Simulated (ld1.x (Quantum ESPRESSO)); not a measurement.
**Scattering properties, PAW potential for Pa**

| Property | Result |
| --- | --- |
| Element | Pa (Z = 91) |
| Generator | ld1.x (Quantum ESPRESSO) 7.5 |
| Type | PAW |
| Functional | PBEsol |
| Relativity | scalar-relativistic |
| Frozen core | [Xe] 4f14 5d10 |
| Valence charge | 13 |
| Reference configuration | 5f2 6s2 6p6 6d1 7s0 7p0 (charge +2) |
| Partial waves | 6s (bound): rcut 2.70, rcutus 3.00 bohr; 7s (bound, empty): rcut 2.70, rcutus 3.00 bohr; 6p (bound): rcut 2.50, rcutus 2.70 bohr; 7p (bound, empty): rcut 2.50, rcutus 2.70 bohr; 6d (bound): rcut 2.60, rcutus 2.85 bohr; 6d channel at 1.35 Ry: rcut 2.60, rcutus 2.85 bohr; 5f (bound): rcut 1.55, rcutus 1.75 bohr; 5f channel at 0.05 Ry: rcut 1.55, rcutus 1.75 bohr |
| Local potential | all-electron potential smoothed inside 2.65 bohr (lloc = -2) |
| Core correction | Bessel-smoothed model core inside 1.20 bohr |
| Augmentation charge | PSQ, inside the norm-conserving radii |

The phase is arctan(r·u′/u) with u = r·R(r), unwrapped; energies in Ry, scanned from -6 to 5 Ry. A pole is an energy at which the radial function vanishes at the test radius. The pseudo phase is shifted by a multiple of π to meet the all-electron one at the reference energy, and phase errors are pseudo minus all-electron; the curves can meet again beyond the range given. Levels narrower than the energy grid can be missing from the lists of poles.

Question: For each channel, where are the poles, and over which energies does the pseudopotential scatter like the atom?

Answer:

```json
{"channel": "s", "radius (bohr)": "3.26", "reference energy (Ry)": "-1.07", "poles, all-electron": "-4.27, 0.92", "poles, pseudo": "-4.27, 1.04", "unbroken range about the reference energy with phases within 0.05 rad": "-2.8 to 2.5", "phase error 1 Ry above the reference energy (rad)": "+0.006"}
{"channel": "p", "radius (bohr)": "3.26", "reference energy (Ry)": "-0.72", "poles, all-electron": "-2.43, 2.46", "poles, pseudo": "-2.43, 2.10", "unbroken range about the reference energy with phases within 0.05 rad": "below 2.5", "phase error 1 Ry above the reference energy (rad)": "-0.019"}
{"channel": "d", "radius (bohr)": "3.26", "reference energy (Ry)": "-1.03", "poles, all-electron": "-0.31, 4.81", "poles, pseudo": "-0.31, 4.12", "unbroken range about the reference energy with phases within 0.05 rad": "below 4.2", "phase error 1 Ry above the reference energy (rad)": "-0.001"}
{"channel": "f", "radius (bohr)": "3.26", "reference energy (Ry)": "-1.11", "poles, all-electron": "-1.02, 2.43", "poles, pseudo": "-1.02, 2.46", "unbroken range about the reference energy with phases within 0.05 rad": "below 4.3", "phase error 1 Ry above the reference energy (rad)": "+0.000"}
```

The ghost test of this file was not conclusive. Its overlap operator is not positive definite in a basis up to 400 Ry (lowest eigenvalue s -0.20), so the file is unfit for use: the generalised eigenproblem breaks down once the basis is large enough, and its test numbers describe a broken file.

Phases in the p channel:

```tsv
E (Ry)	all-electron	pseudo
-6.00	1.424	1.423
-5.74	1.419	1.419
-5.48	1.413	1.413
-5.22	1.407	1.407
-4.96	1.400	1.400
-4.70	1.392	1.392
-4.44	1.382	1.382
-4.18	1.371	1.370
-3.92	1.355	1.355
-3.66	1.334	1.334
-3.40	1.302	1.302
-3.14	1.240	1.239
-2.88	1.024	1.023
-2.62	-1.175	-1.175
-2.36	-1.621	-1.622
-2.10	-1.714	-1.714
-1.84	-1.767	-1.768
-1.58	-1.813	-1.814
-1.32	-1.864	-1.865
-1.06	-1.930	-1.930
-0.80	-2.026	-2.026
-0.54	-2.190	-2.190
-0.28	-2.517	-2.520
-0.02	-3.174	-3.187
0.24	-3.869	-3.888
0.50	-4.228	-4.245
0.76	-4.404	-4.420
1.02	-4.504	-4.520
1.28	-4.568	-4.586
1.54	-4.614	-4.635
1.80	-4.649	-4.673
2.06	-4.677	-4.707
2.32	-4.701	-4.739
2.58	-4.722	-4.774
2.84	-4.742	-4.815
3.10	-4.761	-4.875
3.36	-4.780	-4.982
3.62	-4.801	-5.281
3.88	-4.824	-6.615
4.14	-4.851	-7.445
4.40	-4.884	-7.635
4.66	-4.929	-7.715
4.92	-4.995	-7.761
```

Run time: the calculation behind this took 2.3 s on one thread (processor not recorded).
